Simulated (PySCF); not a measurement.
# Spin states and ions at one geometry of ThO2(NH3)4

PySCF 2.14.0, RKS TPSS, Th Stuttgart RSC 1997 with ECP60, O def2-SVP, N def2-SVP, H def2-SVP; non-relativistic Hamiltonian with scalar-relativistic core potentials where named; density fitting; no spin-orbit coupling; singlets restricted, open shells unrestricted. The geometry is relaxed for charge 0, singlet, vacuum:

```xyz
19

Th    0.0000    0.0000    0.0000
O     0.0000    0.0000    1.9857
O     0.0000    0.0000   -1.9857
N     2.8089   -0.0068    0.0000
H     3.1974   -0.4685    0.8306
H     3.1974   -0.4685   -0.8306
H     3.1984    0.9432    0.0000
N     0.0068    2.8089    0.0000
H     0.4685    3.1974    0.8306
H     0.4685    3.1974   -0.8306
H    -0.9432    3.1984    0.0000
N    -2.8089    0.0068    0.0000
H    -3.1974    0.4685    0.8306
H    -3.1974    0.4685   -0.8306
H    -3.1984   -0.9432    0.0000
N    -0.0068   -2.8089    0.0000
H    -0.4685   -3.1974    0.8306
H    -0.4685   -3.1974   -0.8306
H     0.9432   -3.1984    0.0000
```

Energies count from the relaxed state; an electron taken off or put on is at rest in vacuum. Charges and spins are Mulliken's.

```json
{"state": "charge 0, singlet, vacuum", "energy (eV)": "0.00", "spin squared": "0.00", "charge on Th1 (e)": "0.13", "spin on Th1 (e)": "0.00", "dipole about the centre of mass (D)": "0.00"}
{"state": "charge 0, triplet, vacuum", "energy (eV)": "2.08", "spin squared": "2.00", "charge on Th1 (e)": "-0.03", "spin on Th1 (e)": "1.05", "dipole about the centre of mass (D)": "0.00"}
```

Task: What does the state charge +1, doublet, vacuum give?

Result: energy (eV) 5.05, spin squared 0.75, charge on Th1 (e) 0.73, spin on Th1 (e) 0.28, dipole about the centre of mass (D) 0.00.

With an electron taken off (doublet) the charges change, summed by element, by Th +0.60 e, O +0.16 e, N -0.12 e, H +0.36 e. The vertical ionisation energy is 5.05 eV, against −ε(HOMO) = 2.14 eV of the relaxed state. The level lies 2.9 eV too high, as is usual for semilocal functionals and global hybrids, which keep a self-interaction error.

Open shells may have lower solutions than those found.

No frequency check is given that shows the relaxed geometry to be a minimum.

Run times: 4 timed runs behind this (inputs of 19 atoms) took 33 s to 6.7 min of wall time each, on 4 threads of AMD EPYC 7R43 (Zen 3). The hosts were shared with other jobs.
